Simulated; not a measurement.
`C[O][In]([Cl])[Br]` + HBr → `[Cl][In]([Br])[Br]` + CH₃OH at 700 K and 1 bar (ligand exchange at the In–O bond).

Isolated molecules relaxed with PBE0-D4/def2-TZVP; ΔE leaves out vibrations. CBS: MP2 limit from def2 TZ/QZ plus the TZ coupled-cluster correction, frozen cores. This one scheme is used for every species. Elements past krypton have def2 core potentials. For Br, In outer-core shells are correlated without core-valence functions, which leaves a few kJ/mol of doubt a bond. Scalar relativity is left out up to krypton. Each species was taken in one conformer, which may not be the lowest.

```
             species  CCSD(T)/CBS energy (Eh)  H − E (kJ/mol)  S (J/(mol·K))
`C[O][In]([Cl])[Br]`              -3338.04885           186.2          517.2
                 HBr              -2573.91920            36.5          223.7
`[Cl][In]([Br])[Br]`              -5796.39121            58.8          441.9
               CH₃OH               -115.61712           170.8          288.5
```

H − E and S are ideal-gas, rigid-rotor, harmonic terms from PBE0-D4/def2-TZVP, for one conformer and one mirror image of each species. 1 Eh = 2625.50 kJ/mol, R = 8.31446 J/(mol·K).

Problem. By hand: ΔE, ΔH, ΔS and ΔG.

Solution. ΔE = (-5796.39121) + (-115.61712) − (-3338.04885) − (-2573.91920) = -0.04028 Eh = -105.8 kJ/mol. Δ(H − E) = 58.8 + 170.8 − 186.2 − 36.5 = 6.9, so ΔH = -98.9 kJ/mol. ΔS = 441.9 + 288.5 − 517.2 − 223.7 = -10.5 J/(mol·K). ΔG = -98.9 − 700 × (-10.5)/1000 = -91.6 kJ/mol.

Problem. By hand: the equilibrium constant, and the temperature at which ΔG would vanish if ΔH and ΔS stayed fixed.

Solution. log₁₀ K = −ΔG/(RT ln 10) = 6.8. ΔG = 0 at ΔH/ΔS = 9419 K, far beyond where these terms or the molecules hold.

The number of gas molecules stays the same, so ΔS is small and ΔH decides. A doubt of 5 kJ/mol in ΔE shifts log₁₀ K by 0.4 here. Other conformers and mirror images would add mixing entropy, several J/(mol·K) or more a flexible species. Modes under 60 cm⁻¹, often nearly free rotors, make the harmonic entropy too high. These are equilibria of isolated gas molecules and say nothing of rates. Largest T1 diagnostic: 0.014 (customary marks: 0.02 for closed shells, 0.045 for open ones).

Wall-clock times of runs on species here (2 to 8 atoms): PBE0-D4/def2-TZVP relaxation (4 runs), 2.5 to 32 s each on 2 to 4 threads, plus one NVIDIA H100 GPU for one of the runs; PBE0-D4/def2-TZVP vibrational analysis (4 runs), 3.5 s to 2.2 min each on 2 to 4 threads, plus one NVIDIA H100 GPU for one of the runs. They ran on AMD EPYC 7R13 or AMD EPYC 9R45 (where recorded). Some hosts and some GPUs were shared with other jobs. The program was a development build.
